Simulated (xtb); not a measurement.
Te, charge +2, triplet (a state made from the parent by changing its charge; the spin is typed, not shown lowest); GFN0-xTB (xtb 6.7.1).

Input for xtb:
```
$ xtb mol.xyz --gfn 0 --chrg 2 --uhf 2 --json

# file mol.xyz
1

Te     0.00000000     0.00000000     0.00000000
```

Q: What does xtb print? Leave out banner, timings and long lists.

A: 
```
   ID    Z sym.   atoms
    1   52 Te     1

           -------------------------------------------------
          |                Calculation Setup                |
           -------------------------------------------------

           -------------------------------------------------
          |                 G F N 0 - x T B                 |
           -------------------------------------------------

          ...................................................
          :                      SETUP                      :
          :.................................................:
          :  # basis functions                  10          :
          :  # atomic orbitals                   9          :
          :  # shells                            3          :
          :  # electrons                         4          :
          :  electronic temp.          300.0000000     K    :
          :  accuracy                    1.0000000          :
          :  -> integral cutoff          0.2500000E+02      :
          :  -> integral neglect         0.1000000E-07      :
          ...................................................

         :::::::::::::::::::::::::::::::::::::::::::::::::::::
         ::                     SUMMARY                     ::
         :::::::::::::::::::::::::::::::::::::::::::::::::::::
         :: total energy               1.437824539022 Eh    ::
         :: gradient norm              0.000000000000 Eh/a0 ::
         :: HOMO-LUMO gap              0.000000000000 eV    ::
         ::.................................................::
         :: H0 energy                 -2.200428325633 Eh    ::
         :: repulsion energy           0.000000000000 Eh    ::
         :: electrostat energy         3.638252864655 Eh    ::
         :: -> Gsolv                   0.000000000000 Eh    ::
         ::    -> Gsasa                0.000000000000 Eh    ::
         ::    -> Gshift               0.000000000000 Eh    ::
         :: dispersion energy          0.000000000000 Eh    ::
         :: short-range corr.          0.000000000000 Eh    ::
         :: add. restraining           0.000000000000 Eh    ::
         :: total charge               2.000000000000 e     ::
         :::::::::::::::::::::::::::::::::::::::::::::::::::::

           -------------------------------------------------
          |                Property Printout                |
           -------------------------------------------------

    * Orbital Energies and Occupations

         #    Occupation            Energy/Eh            Energy/eV
      -------------------------------------------------------------
         1        2.0000           -0.6389043             -17.3855
         2        0.6667           -0.4604028             -12.5282
         3        0.6667           -0.4604028             -12.5282 (HOMO)
         4        0.6667           -0.4604028             -12.5282 (LUMO)
         5                          0.0745757               2.0293
         6                          0.0745757               2.0293
         7                          0.0745757               2.0293
         8                          0.0745757               2.0293
         9                          0.0745757               2.0293
      -------------------------------------------------------------
                  HL-Gap            0.0000000 Eh            0.0000 eV
             Fermi-level            0.0000000 Eh            0.0000 eV

     #   Z          covCN         q      C6AA      α(0)
     1  52 Te       0.000     2.000   298.590    32.356

 Mol. C6AA /au·bohr⁶  :        298.590118
 Mol. C8AA /au·bohr⁸  :      30309.227794
 Mol. α(0) /au        :         32.355585

Wiberg/Mayer (AO) data.
largest (>0.10) Wiberg bond orders for each atom

 ---------------------------------------------------------------------------
     #   Z sym  total        # sym  WBO       # sym  WBO       # sym  WBO
 ---------------------------------------------------------------------------
     1  52 Te   0.000
 ---------------------------------------------------------------------------

 dipole moment from electron density (au)
     X       Y       Z
   0.0000   0.0000   0.0000  total (Debye):    0.000

           -------------------------------------------------
          | TOTAL ENERGY                1.437824539022 Eh   |
          | GRADIENT NORM               0.000000000000 Eh/α |
          | HOMO-LUMO GAP               0.000000000000 eV   |
           -------------------------------------------------

normal termination of xtb
```
